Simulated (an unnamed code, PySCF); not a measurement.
## Energy differences in one family of gas-phase species

Each structure stands at its B3LYP-D3(BJ)/def2-TZVP stationary point, reached from a drawn start (curvature not checked).

(1), C2H6 (SMILES CC) (charge 0, multiplicity 1):
```xyz
8

C      0.000     0.000     0.763
C      0.000     0.000    -0.763
H      0.000     1.017     1.160
H     -0.881    -0.509     1.160
H      0.881    -0.509     1.160
H      0.000    -1.017    -1.160
H     -0.881     0.509    -1.160
H      0.881     0.509    -1.160
```

(2), CH4 (SMILES C) (charge 0, multiplicity 1, Z-matrix in Å and degrees):
```
C
H 1 1.0893
H 1 1.0893 2 109.47
H 1 1.0893 2 109.47 3 -120.00
H 1 1.0893 2 109.47 3 120.00
```

(3), C3H6 (SMILES C1CC1) (charge 0, multiplicity 1):
```xyz
9

C      0.8517     0.1562     0.0600
C     -0.2823    -0.7974    -0.1945
C     -0.5693     0.6412     0.1346
H      1.4036     0.0547     0.9846
H      1.4521     0.4690    -0.7836
H     -0.4491    -1.1296    -1.2102
H     -0.4976    -1.5439     0.5579
H     -0.9787     0.8678     1.1098
H     -0.9302     1.2821    -0.6584
```

(4), C4H8 (SMILES C1CCC1) (charge 0, multiplicity 1, Z-matrix in Å and degrees):
```
C
H 1 1.0898
H 1 1.0910 2 108.59
C 1 1.5493 2 117.81 3 -127.92
H 4 1.0898 1 117.81 2 99.72
H 4 1.0910 5 108.59 1 127.92
C 1 1.5493 2 117.81 3 127.92
H 7 1.0898 1 117.81 2 -99.72
H 7 1.0910 8 108.59 1 -127.92
C 7 1.5493 8 117.81 9 -127.92
H 10 1.0898 7 117.81 8 99.72
H 10 1.0910 11 108.59 4 -127.92
```

| step | quantity | PBE/def2-TZVPP (kJ/mol) | r2SCAN/def2-TZVPP (kJ/mol) | B3LYP-D3(BJ)/def2-TZVPP (kJ/mol) | PBE0/def2-TZVPP (kJ/mol) | wB97M-V/def2-TZVPP (kJ/mol) | CCSD(T)/cc-pVTZ (kJ/mol) |
|---|---|---|---|---|---|---|---|
| 3 (1) → 3 (2) + (3) | reaction energy | 92.2 | 94.5 | 100.5 | 98.4 | 97.2 | 101.8 |
| 4 (1) → 4 (2) + (4) | reaction energy | 82.2 | 86.1 | 88.6 | 87.6 | 82.2 | 83.9 |
| 3 (4) → 4 (3) | reaction energy | 121.9 | 119.8 | 136.2 | 130.9 | 142.2 | 155.6 |

Right side less left side. No zero-point or thermal terms.

Cores are frozen in the correlated methods.

Programs: unnamed code (Gaussian basis) for Hartree–Fock, density functionals and correlated methods; PySCF for the D3/D4 terms. No computed number here is a measurement.

At CCSD(T)/cc-pVTZ the steps run from 83.9 (4 (1) → 4 (2) + (4)) to 155.6 kJ/mol (3 (4) → 4 (3)); 0 of 3 are downhill as written. PBE/def2-TZVPP, r2SCAN/def2-TZVPP, B3LYP-D3(BJ)/def2-TZVPP, PBE0/def2-TZVPP, wB97M-V/def2-TZVPP give the same order. Counted from CCSD(T)/cc-pVTZ, which is the highest level that all steps share and no exact value, the absolute differences over these 3 steps have mean and median 15.0 and 9.6 (PBE/def2-TZVPP), 15.1 and 7.3 (r2SCAN/def2-TZVPP), 8.5 and 4.7 (B3LYP-D3(BJ)/def2-TZVPP), 10.6 and 3.7 (PBE0/def2-TZVPP), 6.5 and 4.6 (wB97M-V/def2-TZVPP) kJ/mol; wB97M-V/def2-TZVPP lies nearest by the mean. PBE/def2-TZVPP has its own largest difference at 3 (4) → 4 (3), -33.7 kJ/mol; r2SCAN/def2-TZVPP lies still further off there.

The steps were written down ahead of the runs, not picked by their results: 3 of 3 stand here.

The unnamed code is a first-principles code.
